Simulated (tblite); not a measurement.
Species: C7H5N2 (doublet state).
SMILES: `Nc1cc[c]c(C#N)c1`

The geometry is computed with GFN2-xTB (gas phase). This method treats the open shell by occupation alone, without spin polarisation.

Masses are those of the commonest isotopes; rigid-rotor values at the optimised geometry. 

**Question.** Give the principal moments of inertia and the rotational constants in GHz.

**Answer.** Ia = 142.44, Ib = 410.62, Ic = 552.78 u·Å²; 505379 MHz·u·Å²/I gives 3548, 1231 and 914.3 MHz, that is A = 3.5480, B = 1.2308, C = 0.9143 GHz.

**Question.** Classify the top.

**Answer.** An asymmetric top. Ray's parameter κ = (2B − A − C)/(A − C) = -0.760; −1 is the prolate and +1 the oblate limit.

**Question.** Is it planar, by Δ = Ic − Ia − Ib?

**Answer.** Not planar: Δ = Ic − Ia − Ib = -0.29 u·Å². For a rigid frame Δ = −2 Σ m c², so Σ m c² = 0.14 u·Å² lies off the ab plane: 0.10 from hydrogen and 0.05 from heavier atoms. The atom farthest from that plane is 0.22 Å away.

**Question.** Give the coordinates in the principal-axis frame, origin at the centre of mass.

**Answer.** The sense of each axis is arbitrary; atoms in the order of the calculation.
| atom | mass (u) | a (Å) | b (Å) | c (Å) |
| --- | --- | --- | --- | --- |
| N1 | 14.003 | 3.372 | -0.610 | 0.003 |
| C2 | 12.000 | 2.273 | -0.284 | 0.001 |
| C3 | 12.000 | 0.915 | 0.105 | -0.002 |
| C4 | 12.000 | 0.523 | 1.421 | 0.007 |
| C5 | 12.000 | -0.776 | 1.829 | 0.001 |
| C6 | 12.000 | -1.767 | 0.854 | -0.007 |
| C7 | 12.000 | -1.429 | -0.504 | -0.013 |
| N8 | 14.003 | -2.415 | -1.464 | 0.053 |
| C9 | 12.000 | -0.086 | -0.876 | -0.014 |
| H10 | 1.008 | -1.043 | 2.875 | 0.003 |
| H11 | 1.008 | -2.808 | 1.145 | -0.004 |
| H12 | 1.008 | -2.158 | -2.399 | -0.217 |
| H13 | 1.008 | -3.341 | -1.183 | -0.223 |
| H14 | 1.008 | 0.195 | -1.920 | -0.018 |

**Question.** List the rotational levels J(Ka,Kc) to J = 3 (K).

**Answer.** Above 0(0,0), as E/k:
J = 1: 1(0,1) 0.103, 1(1,1) 0.214, 1(1,0) 0.229
J = 2: 2(0,2) 0.307, 2(1,2) 0.405, 2(1,1) 0.450, 2(2,1) 0.784, 2(2,0) 0.786
J = 3: 3(0,3) 0.610, 3(1,3) 0.690, 3(1,2) 0.781, 3(2,2) 1.093, 3(2,1) 1.100, 3(3,1) 1.688, 3(3,0) 1.688

For this open shell read J as N, the rotation without spin; fine and hyperfine splittings come on top. Its GFN2-xTB frequencies are all real (lowest 120 cm⁻¹). Constants of a rigid frame at the computed geometry: no zero-point averaging, no centrifugal distortion.

Shape of the structure used: `[N:1]#[C:2][c:3]1[c:4][cH:5][cH:6][c:7]([NH2:8])[cH:9]1`: H–N8–C7–C6 163°, H–N8–C7–C6 21°.

Wall-clock times with 14 atoms in the input: GFN2-xTB geometry optimisation, 0.3 s; GFN2-xTB harmonic vibrations run, 0.43 s. They ran on one thread of Intel Xeon Platinum 8581C. This isn't a like-for-like benchmark. The hosts were shared, so the times are rough.
